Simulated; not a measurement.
Single points on TiMe3 (C₃H₉Ti).

```yaml
crystal:
  periodic: [false, false, false]
  atoms:
    - {symbol: Ti, position_ang: [0.000276, -0.003016, -0.446029]}
    - {symbol: C, position_ang: [2.024579, 0.033895, 0.004006]}
    - {symbol: H, position_ang: [2.352510, -0.876419, 0.550343]}
    - {symbol: H, position_ang: [2.314138, 0.936251, 0.584020]}
    - {symbol: H, position_ang: [2.555289, 0.063626, -0.979736]}
    - {symbol: C, position_ang: [-1.041453, 1.736586, -0.009930]}
    - {symbol: H, position_ang: [-1.971201, 1.542248, 0.566518]}
    - {symbol: H, position_ang: [-1.326075, 2.177492, -0.997290]}
    - {symbol: H, position_ang: [-0.417219, 2.476350, 0.535774]}
    - {symbol: C, position_ang: [-0.983426, -1.770839, 0.011159]}
    - {symbol: H, position_ang: [-1.937471, -1.594818, 0.552954]}
    - {symbol: H, position_ang: [-0.349731, -2.469564, 0.598305]}
    - {symbol: H, position_ang: [-1.220205, -2.251792, -0.970096]}
basis:
  gaussian: {orbitals: STO-3G}
magnetization: {spin_polarized: true, initial_magnetization: 1}
hamiltonian: {xc: hf}
scf: {omitted_lower_state_checks: [starts]}
output: {orbitals: {seedname: orbitals}}
```

The file start.molden holds the orbitals of an earlier run on this structure, at another level or in another basis.

```sh
$ dft run in.yaml --threads 4 --pin off --events-out ev --progress --plain --max-ram 4787MiB
```

Shortened log:

```
Functional definition: HF
577 factors; integrals over basis functions are off by at most 1.5e-4 eV
mean field evaluation 1: about -26044.4346 eV, gradient 1.6e1 eV
mean field evaluation 2: about -26044.5578 eV, gradient 1.6e1 eV
mean field evaluation 4: about -26047.1488 eV, gradient 1.9e0 eV
mean field evaluation 8: about -26047.2104 eV, gradient 6.7e-4 eV
mean field -26047.20811545 eV, -957.2172428109 hartree, gradient 3.6e-5 eV, S^2 0.751467; 0 other end points of the search recorded, 0 dependent functions left out
reference -26047.20811545 eV, -957.2172428109 hartree; 25, 24 occupied and 17, 18 virtual orbitals, 577 factors
Total energy: -26047.20811545 eV, -957.2172428109 hartree
Checks for a lower state left out: starts
```

Hardware: 4 threads of Arm Neoverse V1 on a shared host. Wall time 0.25 s.

As the first input, with `gaussian: {orbitals: def2-TZVP, initial_orbitals: start.molden}`, `hamiltonian: {xc: r2scan, dispersion: d4}` (abridged; 9 s):

```
Functional definition: r2SCAN
mean field -26370.07513965 eV, -969.0823871033 hartree, gradient 1.3e-5 eV, S^2 0.760793
Total energy: -26370.13308194 eV, -969.0845164433 hartree
Checks for a lower state left out: starts
```

As the first input, with `gaussian: {orbitals: def2-TZVP, initial_orbitals: start.molden}`, `hamiltonian: {xc: {name: r2SCAN0}, dispersion: d4}` (abridged; 22 s):

```
Functional definition: r2SCAN0
mean field -26368.92395179 eV, -969.0400817298 hartree, gradient 7.2e-6 eV, S^2 0.763715
Total energy: -26368.99190281 eV, -969.0425788836 hartree
Checks for a lower state left out: starts
```

As the first input, with `gaussian: {orbitals: def2-TZVP, initial_orbitals: start.molden}`, `hamiltonian: {xc: pbe}`, `correlation: {method: rpa}` and without the key `output` (abridged; 6.5 s):

```
Functional definition: PBE
mean field -26362.15518095 eV, -968.7913339894 hartree, gradient 8.3e-6 eV, S^2 0.755103
8 core orbitals not correlated: weight in the atoms' cores, before any rotation towards them, 1.000 or more for the frozen orbitals, at most 0.000 for the correlated occupied ones
Total energy: -26357.77962159 eV, -968.6305351487 hartree
Checks for a lower state left out: starts
```

As the first input, with `gaussian: {orbitals: 6-31G}` (abridged; 0.7 s):

```
Functional definition: HF
mean field -26316.10686201 eV, -967.0990894808 hartree, gradient 2.2e-5 eV, S^2 0.763291
Total energy: -26316.10686201 eV, -967.0990894808 hartree
Checks for a lower state left out: starts
```

As the first input, with `gaussian: {orbitals: def2-TZVPD, initial_orbitals: start.molden}`, `hamiltonian: {xc: {name: BHLYP}, dispersion: d4}` (abridged; 21 s):

```
Functional definition: BHLYP
mean field -26369.69156710 eV, -969.0682910720 hartree, gradient 1.0e-5 eV, S^2 0.759388
Total energy: -26369.97481162 eV, -969.0787001162 hartree
Checks for a lower state left out: starts
```

Geometry: PBE-D4/def2-SVP.

The 6-31G sets use Cartesian d functions. Correlated methods freeze 8 core orbitals; core or outer-core shells of Ti are correlated, in sets that lack core-valence functions. No other spin state of charge 0 was run.
